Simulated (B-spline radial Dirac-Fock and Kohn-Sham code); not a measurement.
## Subshell cross sections of Ra⁷⁺, photon energy 4990 eV

System: Ra⁷⁺, configuration 1s2 2s2 2p6 3s2 3p6 3d10 4s2 4p6 4d10 4f14 5s2 5p6 5d10 6s2 6p1.

Calculated with a radial atomic solver, using the independent-particle Dirac-Slater model, thresholds from Dirac-Fock. The asymmetry parameter β is from the dipole term alone. Kinetic energies are from the vacuum level. Open shells are spread statistically over j, without multiplet splitting.

The last column is dσ/dΩ = σ/(4π) · [1 − (β/2) P₂(cos θ)] at θ = 0° from the beam of unpolarised light.

```csv
subshell,electrons,binding (eV),kinetic (eV),σ (kb),β,dσ/dΩ (kb/sr)
3s,2,4922.0,68.03,14.3,1.78,0.127
3p1/2,2,4582.5,407.5,21.2,1.06,0.794
3p3/2,4,3884.1,1105.9,52.4,1.31,1.43
3d3/2,4,3343.0,1647.0,70.0,1.08,2.56
3d5/2,6,3200.3,1789.7,94.6,1.16,3.17
4s,2,1307.3,3682.7,5.05,1.84,0.0319
4p1/2,2,1156.1,3833.9,6.51,1.68,0.0824
4p3/2,4,976.8,4013.2,13.7,1.71,0.161
4d3/2,4,733.3,4256.7,12.6,1.40,0.298
4d5/2,6,700.0,4290.0,16.9,1.34,0.441
4f5/2,6,378.9,4611.1,4.12,1.00,0.165
4f7/2,8,371.0,4619.0,5.07,0.96,0.209
5s,2,347.6,4642.4,1.30,1.85,0.00770
5p1/2,2,289.0,4701.0,1.52,1.72,0.0170
5p3/2,4,249.8,4740.2,3.06,1.75,0.0310
5d3/2,4,161.3,4828.7,2.18,1.44,0.0489
5d5/2,6,155.7,4834.3,2.91,1.36,0.0745
6s,2,111.8,4878.2,0.303,1.85,0.00177
6p1/2,0.33,96.31,4893.7,0.0543,1.73,0.000593
6p3/2,0.67,88.21,4901.8,0.111,1.75,0.00109
```

Branching ratios of the spin-orbit partners (statistical value in brackets): 3p 2.47 (2.00), 3d 1.35 (1.50), 4p 2.11 (2.00), 4d 1.34 (1.50), 4f 1.23 (1.33), 5p 2.01 (2.00), 5d 1.33 (1.50), 6p 2.04 (2.00).

Run: 7.7 s of CPU time on 1 thread of Neoverse-V1 (shared host), peak memory 0.42 GiB.
